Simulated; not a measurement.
The numbers below are computed, except where a source is named.
Neutral cobalt, 27 electrons, occupied as [Ar] 3d7 4s2.

Level of theory: non-relativistic Kohn-Sham, XLYP, spin-polarised, spherical densities, point nucleus; open shells are filled with parallel spins first (a radial shooting solver on a logarithmic mesh with Libxc functionals).

Energy parts (eV):
| part | energy |
|---|---|
| total | -37634.677 |
| kinetic | 37608.149 |
| electron-nucleus | -89668.739 |
| Hartree | 16044.858 |
| exchange-correlation | -1618.945 |

Orbitals (lengths in bohr, moments of r in powers of bohr; r(max) is where P^2 peaks):
| orbital | occ. | eigenvalue (eV) | r(max) |
|---|---|---|---|
| 1s up | 1 | -7519.296 | 0.03749 |
| 1s down | 1 | -7519.294 | 0.03749 |
| 2s up | 1 | -883.6146 | 0.2161 |
| 2s down | 1 | -882.0495 | 0.2160 |
| 2p up | 3 | -767.2056 | 0.1732 |
| 2p down | 3 | -766.0355 | 0.1731 |
| 3s up | 1 | -101.0014 | 0.6756 |
| 3s down | 1 | -97.6999 | 0.6764 |
| 3p up | 3 | -66.2541 | 0.6803 |
| 3p down | 3 | -63.0339 | 0.6816 |
| 3d up | 5 | -9.6004 | 0.6617 |
| 3d down | 2 | -6.8009 | 0.6691 |
| 4s up | 1 | -5.5310 | 2.302 |
| 4s down | 1 | -5.0861 | 2.381 |

The highest occupied level is 4s down at -5.086 eV. The electron density at the nucleus is 1.339e+04 e/bohr^3. Virial ratio -V/T = 2.00071. Summed over all electrons, <r^2> = 37.73 bohr^2, which gives a Langevin (diamagnetic) susceptibility term of -29.9 x 10^-6 cm^3/mol. The density falls to 0.001 e/bohr^3 at r = 4.41 bohr.

The run behind this took 0.21 s of wall time on one thread (processor not recorded).
